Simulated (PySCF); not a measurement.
HS₂, charge -1, singlet, geometry from GFN2-xTB (a state made from the parent by changing its charge) (in this run its highest filled SCF level lies above zero, so its values depend strongly on the basis, on diffuse functions most of all); PySCF with B97M-V/cc-pVTZ.

Input for PySCF:
```python
from pyscf import gto, scf, dft

mol = gto.M(
    atom='''
S     0.948766   -0.464055   -0.020366
S    -0.842986    0.498437    0.018662
H    -1.692474   -0.550123    0.027260
''',
    basis='cc-pvtz',
    charge=-1,
    spin=0,
    verbose=4,
)

mf = dft.RKS(mol)
mf.xc = 'b97m_v'
mf.kernel()
mf.analyze()
```

The log (banner, timings and long lists left out):

```
PySCF version 2.14.0

[INPUT] verbose = 4
[INPUT] num. atoms = 3
[INPUT] num. electrons = 34
[INPUT] charge = -1
[INPUT] spin (= nelec alpha-beta = 2S) = 0
[INPUT] symmetry False subgroup None
[INPUT] Mole.unit = angstrom
[INPUT] Symbol           X                Y                Z      unit          X                Y                Z       unit  Magmom
[...]
nuclear repulsion = 76.0707286970397
number of shells = 24
number of NR pGTOs = 134
number of NR cGTOs = 82
basis = cc-pvtz
ecp = {}

******** <class 'pyscf.dft.rks.RKS'> ********
method = RKS
initial guess = minao
damping factor = 0
level_shift factor = 0
DIIS = <class 'pyscf.scf.diis.CDIIS'>
diis_start_cycle = 1
diis_space = 8
diis_damp = 0
SCF conv_tol = 1e-09
SCF conv_tol_grad = None
SCF max_cycles = 50
direct_scf = True
direct_scf_tol = 1e-13
XC library pyscf.dft.libxc version 7.1.2
    S. Lehtola, C. Steigemann, M. J. T. Oliveira, and M. A. L. Marques,  SoftwareX 7, 1–5 (2018)
XC functionals = b97m_v
    N. Mardirossian and M. Head-Gordon,  J. Chem. Phys. 142, 074111 (2015)
radial grids:
    Treutler-Ahlrichs [JCP 102, 346 (1995); DOI:10.1063/1.469408] (M4) radial grids

becke partition: Becke, JCP 88, 2547 (1988); DOI:10.1063/1.454033
pruning grids: <function nwchem_prune>
grids dens level: 3
symmetrized grids: False
atomic radii adjust function: <function treutler_atomic_radii_adjust>
** Following is NLC and NLC Grids **
NLC functional = b97m_v
radial grids:
    Treutler-Ahlrichs [JCP 102, 346 (1995); DOI:10.1063/1.469408] (M4) radial grids

becke partition: Becke, JCP 88, 2547 (1988); DOI:10.1063/1.454033
pruning grids: <function nwchem_prune>
grids dens level: 3
symmetrized grids: False
atomic radii adjust function: <function treutler_atomic_radii_adjust>
small_rho_cutoff = 0
Set gradient conv threshold to 3.16228e-05
Initial guess from minao.
tot grids = 47568
tot grids = 47568
init E= -796.873555182552
[...]
cycle= 1 E= -796.789328785881  delta_E= 0.0842  |g|= 0.382  |ddm|= 1.43
[...]
cycle= 2 E= -796.737752453365  delta_E= 0.0516  |g|= 0.563  |ddm|= 1.54
[...]
cycle= 3 E= -796.847807733554  delta_E= -0.11  |g|= 0.0773  |ddm|= 0.954
[...]
cycle= 4 E= -796.849347048475  delta_E= -0.00154  |g|= 0.0408  |ddm|= 0.118
[...]
cycle= 5 E= -796.849859749539  delta_E= -0.000513  |g|= 0.0102  |ddm|= 0.0429
[...]
cycle= 6 E= -796.849891303737  delta_E= -3.16e-05  |g|= 0.00126  |ddm|= 0.00823
[...]
cycle= 7 E= -796.849891669135  delta_E= -3.65e-07  |g|= 0.000688  |ddm|= 0.00172
[...]
cycle= 8 E= -796.849891823074  delta_E= -1.54e-07  |g|= 8.56e-05  |ddm|= 0.000608
[...]
cycle= 9 E= -796.849891825952  delta_E= -2.88e-09  |g|= 2.05e-05  |ddm|= 0.000134
[...]
cycle= 10 E= -796.849891826094  delta_E= -1.42e-10  |g|= 4e-06  |ddm|= 2.84e-05
[...]
Extra cycle  E= -796.849891826092  delta_E= 1.59e-12  |g|= 3.1e-06  |ddm|= 6.69e-06
converged SCF energy = -796.849891826092
**** SCF Summaries ****
Total Energy =                        -796.849891826092289
Nuclear Repulsion Energy =              76.070728697039669
One-electron Energy =                -1260.722340088153260
Two-electron Energy =                  387.801719565021301
Two-electron Coulomb Energy =          439.598508563299731
DFT Exchange-Correlation Energy =      -51.796788998278416
HOMO-LUMO gap [eV] =                     3.342563848109209
**** MO energy ****
[...]
 ** Mulliken pop on meta-lowdin orthogonal AOs  **
 ** Mulliken pop  **
 ** Mulliken atomic charges  **
charge of    0S =     -0.79419
charge of    1S =     -0.23394
charge of    2H =      0.02813

WARN: System has nonzero charge -1; the dipole moment is origin-dependent.
Location of origin: [0. 0. 0.]

Dipole moment(X, Y, Z, Debye): -2.31716,  0.39376,  0.04485
```
